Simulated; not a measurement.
Born–Oppenheimer molecular dynamics of H$_{7}$N$_{3}$Si (11 atoms, charge 0, multiplicity 1). It starts from a relaxed structure.

These are results of RKS B3LYP-D4/def2-SVP, not measurements.

```yaml
ensemble: NVT, Nosé–Hoover chain
time_step: 0.5 fs
steps_asked: 150
set_temperature: 300 K
thermostat: time constant 100 fs, chain length 3
seed: 694111
```

Frames 2.5 fs apart, positions in Å, forces in eV/Å.

Velocities at 20.0 fs (Å/ps):

```
Si -0.02 0.83 -1.13
H -25.02 -2.22 -2.17
N -2.82 1.58 -0.82
H -2.89 0.13 6.20
H 18.03 14.27 -12.67
N 5.06 -1.78 2.30
H 9.62 -16.08 7.14
H -13.30 -2.16 -10.22
N -0.60 0.23 2.60
H -5.89 -19.60 -3.17
H -2.76 2.03 -10.27
```

```xyz
11
Properties=species:S:1:pos:R:3:forces:R:3 time_fs=20.0 energy_less_start_eV=0.178 T=152
Si -0.005 -0.041 -0.075 -0.18 0.11 0.48
H -0.008 -0.335 1.418 0.20 0.21 -0.36
N 1.670 0.184 -0.483 -0.16 0.54 -1.64
H 2.407 -0.242 0.045 0.48 -0.28 0.20
H 1.981 0.509 -1.443 -0.53 -0.59 1.62
N -0.719 1.398 -0.708 0.35 -1.07 0.02
H -1.665 1.442 -1.010 -0.93 0.04 -0.10
H -0.325 2.291 -0.526 0.44 0.87 0.10
N -1.073 -1.331 -0.603 0.55 -0.55 -0.68
H -0.854 -2.263 -0.197 -0.28 0.79 -0.40
H -1.204 -1.426 -1.628 0.05 -0.08 0.75
11
Properties=species:S:1:pos:R:3:forces:R:3 time_fs=22.5 energy_less_start_eV=0.172 T=157
Si -0.005 -0.039 -0.078 -0.12 -0.17 0.55
H -0.062 -0.334 1.403 0.38 0.21 -0.16
N 1.664 0.189 -0.489 0.77 -0.08 -0.60
H 2.409 -0.247 0.062 -0.24 0.13 -0.31
H 2.007 0.525 -1.421 -0.56 -0.47 1.22
N -0.706 1.391 -0.702 -0.46 -0.25 -0.33
H -1.669 1.403 -0.996 -0.34 0.06 0.05
H -0.343 2.314 -0.548 0.28 0.31 0.05
N -1.073 -1.332 -0.599 0.44 -0.65 -0.98
H -0.877 -2.281 -0.218 -0.20 0.92 -0.26
H -1.208 -1.422 -1.626 0.04 -0.02 0.78
11
Properties=species:S:1:pos:R:3:forces:R:3 time_fs=25.0 energy_less_start_eV=0.261 T=82
Si -0.005 -0.038 -0.079 0.02 -0.41 0.42
H -0.095 -0.321 1.379 0.47 0.12 0.23
N 1.660 0.194 -0.496 -0.19 -1.45 2.71
H 2.399 -0.245 0.064 -0.34 0.16 -0.29
H 2.006 0.520 -1.342 0.58 0.79 -2.06
N -0.695 1.384 -0.698 -1.45 1.39 -0.71
H -1.692 1.368 -0.978 0.80 0.16 0.35
H -0.346 2.352 -0.567 -0.21 -1.11 -0.11
N -1.071 -1.335 -0.598 0.35 1.21 -0.30
H -0.911 -2.254 -0.251 0.19 -0.84 0.65
H -1.212 -1.420 -1.586 -0.23 -0.03 -0.90
11
Properties=species:S:1:pos:R:3:forces:R:3 time_fs=27.5 energy_less_start_eV=0.204 T=130
Si -0.006 -0.037 -0.079 0.10 -0.44 0.24
H -0.099 -0.301 1.368 0.47 0.03 0.47
N 1.655 0.193 -0.494 -0.17 -0.36 0.47
H 2.375 -0.237 0.052 0.52 -0.34 0.35
H 2.028 0.550 -1.356 -0.14 0.17 -0.45
N -0.689 1.381 -0.696 -1.23 0.63 -0.68
H -1.676 1.343 -0.942 0.05 0.23 0.09
H -0.357 2.335 -0.590 0.12 -0.29 0.03
N -1.068 -1.334 -0.599 0.31 0.79 -0.42
H -0.936 -2.266 -0.251 0.15 -0.44 0.54
H -1.228 -1.420 -1.589 -0.17 0.02 -0.66
11
Properties=species:S:1:pos:R:3:forces:R:3 time_fs=30.0 energy_less_start_eV=0.283 T=65
Si -0.006 -0.037 -0.079 0.13 -0.37 0.37
H -0.076 -0.279 1.383 0.38 -0.02 0.28
N 1.650 0.190 -0.490 1.04 0.48 -1.49
H 2.376 -0.246 0.056 0.34 -0.18 0.12
H 2.043 0.591 -1.398 -0.99 -0.80 1.70
N -0.689 1.381 -0.698 -0.66 -0.81 -0.52
H -1.660 1.331 -0.900 -1.09 0.24 -0.20
H -0.360 2.305 -0.612 0.62 1.14 0.17
N -1.064 -1.330 -0.602 0.10 -0.95 -1.11
H -0.952 -2.298 -0.222 -0.05 1.21 -0.23
H -1.252 -1.418 -1.624 0.17 0.08 0.92
11
Properties=species:S:1:pos:R:3:forces:R:3 time_fs=32.5 energy_less_start_eV=0.140 T=187
Si -0.006 -0.037 -0.077 0.19 -0.36 0.73
H -0.031 -0.257 1.414 0.23 -0.06 -0.16
N 1.650 0.189 -0.490 1.10 -0.63 0.54
H 2.394 -0.264 0.065 -0.49 0.34 -0.51
H 2.006 0.591 -1.356 -0.23 -0.16 0.16
N -0.692 1.379 -0.702 -1.15 0.49 -0.57
H -1.696 1.334 -0.867 0.10 0.36 0.02
H -0.332 2.326 -0.626 -0.01 -0.30 0.04
N -1.059 -1.329 -0.609 0.15 -0.25 -0.65
H -0.971 -2.269 -0.202 -0.02 0.56 -0.11
H -1.268 -1.413 -1.615 0.13 0.00 0.52
11
Properties=species:S:1:pos:R:3:forces:R:3 time_fs=35.0 energy_less_start_eV=0.202 T=137
Si -0.006 -0.039 -0.075 0.22 -0.22 0.85
H 0.028 -0.240 1.436 0.02 -0.12 -0.43
N 1.653 0.185 -0.488 -0.48 -1.40 2.35
H 2.389 -0.266 0.048 -0.02 0.08 -0.16
H 1.959 0.586 -1.313 0.78 0.95 -2.17
N -0.700 1.378 -0.708 -1.32 1.13 -0.47
H -1.729 1.358 -0.834 0.89 0.36 0.10
H -0.302 2.334 -0.637 -0.43 -1.06 -0.02
N -1.053 -1.328 -0.619 0.52 1.61 0.48
H -0.990 -2.214 -0.185 0.04 -1.18 0.60
H -1.278 -1.407 -1.582 -0.24 -0.15 -1.12
11
Properties=species:S:1:pos:R:3:forces:R:3 time_fs=37.5 energy_less_start_eV=0.090 T=233
Si -0.005 -0.041 -0.070 0.14 0.11 0.52
H 0.089 -0.229 1.434 -0.19 -0.18 -0.34
N 1.655 0.176 -0.479 -0.49 0.71 -1.29
H 2.386 -0.264 0.024 0.90 -0.43 0.42
H 1.945 0.621 -1.366 -0.13 -0.51 0.71
N -0.713 1.381 -0.716 -0.42 -0.44 -0.19
H -1.719 1.403 -0.795 -0.25 0.23 -0.04
H -0.294 2.290 -0.648 0.17 0.39 0.08
N -1.046 -1.322 -0.627 0.36 0.35 0.44
H -1.008 -2.212 -0.140 -0.08 -0.08 -0.13
H -1.299 -1.410 -1.601 0.00 -0.13 -0.19
11
Properties=species:S:1:pos:R:3:forces:R:3 time_fs=40.0 energy_less_start_eV=0.171 T=168
Si -0.004 -0.043 -0.065 0.01 0.39 0.00
H 0.139 -0.229 1.413 -0.35 -0.24 0.04
N 1.655 0.169 -0.473 0.73 0.75 -1.69
H 2.426 -0.282 0.017 -0.16 0.16 -0.23
H 1.929 0.632 -1.390 -0.30 -0.98 1.58
N -0.729 1.383 -0.726 0.29 -1.04 0.00
H -1.721 1.462 -0.759 -0.83 0.11 -0.04
H -0.276 2.264 -0.655 0.44 0.90 0.10
N -1.036 -1.315 -0.633 -0.11 -1.04 -0.03
H -1.031 -2.216 -0.102 -0.10 0.98 -0.85
H -1.320 -1.419 -1.631 0.38 0.02 1.12
11
Properties=species:S:1:pos:R:3:forces:R:3 time_fs=42.5 energy_less_start_eV=0.127 T=206
Si -0.002 -0.044 -0.059 -0.09 0.50 -0.39
H 0.168 -0.243 1.394 -0.43 -0.26 0.39
N 1.658 0.165 -0.474 0.52 -0.69 0.95
H 2.458 -0.293 -0.001 -0.85 0.44 -0.45
H 1.899 0.594 -1.336 0.47 0.32 -1.00
N -0.743 1.381 -0.735 0.03 0.69 0.21
H -1.762 1.527 -0.724 0.65 -0.18 0.02
H -0.238 2.280 -0.658 -0.44 -0.65 -0.04
N -1.027 -1.311 -0.640 0.12 -0.05 0.32
H -1.059 -2.172 -0.108 -0.08 -0.17 -0.11
H -1.321 -1.429 -1.605 0.10 0.05 0.10
11
Properties=species:S:1:pos:R:3:forces:R:3 time_fs=45.0 energy_less_start_eV=0.194 T=151
Si -0.001 -0.044 -0.054 -0.18 0.56 -0.47
H 0.172 -0.272 1.397 -0.44 -0.18 0.35
N 1.663 0.159 -0.472 -0.86 -0.13 0.63
H 2.449 -0.283 -0.040 0.32 -0.32 0.40
H 1.894 0.569 -1.333 0.52 0.60 -1.55
N -0.757 1.382 -0.743 0.20 0.79 0.40
H -1.771 1.582 -0.688 0.84 -0.39 0.01
H -0.221 2.266 -0.661 -0.49 -0.66 -0.07
N -1.018 -1.307 -0.645 0.51 0.90 0.89
H -1.093 -2.139 -0.119 -0.11 -1.20 0.68
H -1.318 -1.436 -1.577 -0.31 0.03 -1.26
11
Properties=species:S:1:pos:R:3:forces:R:3 time_fs=47.5 energy_less_start_eV=0.187 T=159
Si -0.001 -0.042 -0.050 -0.27 0.56 -0.26
H 0.150 -0.311 1.419 -0.38 0.01 -0.03
N 1.664 0.153 -0.468 -0.36 1.42 -2.31
H 2.455 -0.289 -0.060 0.59 -0.51 0.57
H 1.915 0.572 -1.404 -0.34 -0.70 1.33
N -0.770 1.385 -0.750 1.01 -0.98 0.36
H -1.740 1.616 -0.651 -0.68 -0.21 0.11
H -0.228 2.220 -0.669 0.47 0.83 0.01
N -1.006 -1.301 -0.646 -0.38 -1.12 0.24
H -1.131 -2.162 -0.101 0.13 0.43 -0.29
H -1.327 -1.439 -1.606 0.20 0.28 0.27
```

Of the whole run (75 fs, mean temperature of the second half 168 K): The conserved energy stayed within 0.36 meV per atom of its start (net change 0.14 meV per atom), so the integration is sound. The mean temperature of the second half is 44 % below the set value. A run of 0.075 ps of so small a system gives no equilibrium averages.

Time of the run: 3.8 min on 2 threads of Arm Neoverse V2, with other jobs on the host, peak memory 0.19 GiB.
